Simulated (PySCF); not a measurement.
Cost against size for one kind of job: PySCF 2.14.0, density-fitted response routines, GIAO PBE0/pcSseg-1 NMR shielding, non-relativistic, gas phase; work: shieldings, charges and field gradients. Hardware: one thread of an Arm Neoverse V1 (shared host). Other jobs ran on the host; a repeat could differ by tens of per cent or more.

| species (SMILES) | atoms | electrons | basis functions | SCF cycles | wall time |
| --- | --- | --- | --- | --- | --- |
| CC(C)[O-] | 11 | 34 | 103 | 14 | 6.2 s |
| C=C=COC | 11 | 38 | 115 | 14 | 10 s |
| C=COC=C | 11 | 38 | 115 | 14 | 7.4 s |
| [OH2]->[Mg](<-[OH2])([Cl])[Cl] | 9 | 66 | 118 | 12 | ? |
| C1CC[AsH]C1 | 14 | 66 | 154 | 11 | 18 s |
| P[Si@H](Cl)C#[C][GeH3] | 12 | 96 | 177 | 12 | 24 s |
| BB(P)CNBC | 18 | 60 | 181 | 13 | 24 s |
| CC[C@@H](C)[S@@](C)=O | 19 | 66 | 186 | 15 | 30 s |
| COC[Si@H](C)[GeH3] | 18 | 84 | 193 | 11 | 37 s |
| CCO[Si@@H](O)[SiH2][SiH3] | 19 | 82 | 200 | 14 | ? |
| [SiH3][Si]([SiH3])([SiH3])[SiH2]Br | 17 | 116 | 216 | 11 | 46 s |
| [CH2+]c1cccc(C(F)(F)F)c1 | 17 | 80 | 217 | 14 | 42 s |
| O=C(O)/C=C(/CCF)[SiH2]O | 19 | 86 | 222 | 15 | 44 s |
| C=C(F)/C(C)=C\CC(F)(F)F | 19 | 86 | 227 | 14 | 42 s |

Q: Estimate the withheld figures.

A: `[OH2]->[Mg](<-[OH2])([Cl])[Cl]`: 8.0 s; `CCO[Si@@H](O)[SiH2][SiH3]`: 38 s.

Q: With all rows, how does the wall time grow with the number of basis functions N?

A: A straight line through log(time) against log(N) has slope 2.6 between N = 103 and 227, and the rows scatter about it by a factor of about 1.1 (standard error of the fit). This is a fit to these rows, whose iteration counts differ, not the method's formal scaling.
